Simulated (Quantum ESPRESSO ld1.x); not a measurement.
The numbers below are computed, except where a source is named.
Species: Cf LXVI. Configuration: [Ar] 3d10 4s2 4p3. Level of theory: Dirac Kohn-Sham, PBE, spin-unpolarised, spherical densities, point nucleus; open shells are shared between the two j in proportion to 2j + 1 (ld1.x of Quantum ESPRESSO 7.5).

Normalised radial functions P(r) = r R(r) (large component), r in bohr:

r,3p1/2,3d5/2,4p3/2
0.0005774,0.0954,0.0000,0.0034
0.000821,0.1266,0.0000,0.0065
0.001177,0.1711,0.0001,0.0125
0.001673,0.2327,0.0003,0.0236
0.002379,0.3209,0.0009,0.0439
0.00341,0.4512,0.0026,0.0817
0.004849,0.6336,0.0070,0.1464
0.006895,0.8855,0.0182,0.2543
0.009883,1.2171,0.0472,0.4257
0.01405,1.5738,0.1157,0.6559
0.02014,1.8364,0.2740,0.9103
0.02864,1.7302,0.5905,1.0379
0.04072,0.9365,1.1483,0.7996
0.05837,-0.6755,1.9571,-0.0233
0.083,-2.4071,2.7054,-1.0941
0.119,-3.0662,2.8528,-1.3317
0.1691,-2.1275,2.0654,0.1457
0.2405,-0.7638,0.8934,1.9971
0.3447,-0.1098,0.1786,1.8972
0.4902,-0.0049,0.0129,0.6157
0.697,0.0000,0.0002,0.0580

3p1/2: eigenvalue -10186.8 eV, 1 radial node at r = 0.0510 bohr, <r> = 0.123 bohr, 90 % of the charge inside 0.186 bohr. 3d5/2: eigenvalue -8085.0 eV, 0 radial nodes, <r> = 0.126 bohr, 90 % of the charge inside 0.194 bohr. 4p3/2: eigenvalue -4543.2 eV, 2 radial nodes at r = 0.0579, 0.165 bohr, <r> = 0.282 bohr, 90 % of the charge inside 0.402 bohr.

The run behind this took 0.69 s on one thread of Intel Xeon at 2.6 GHz. The host was shared, so the time is rough.
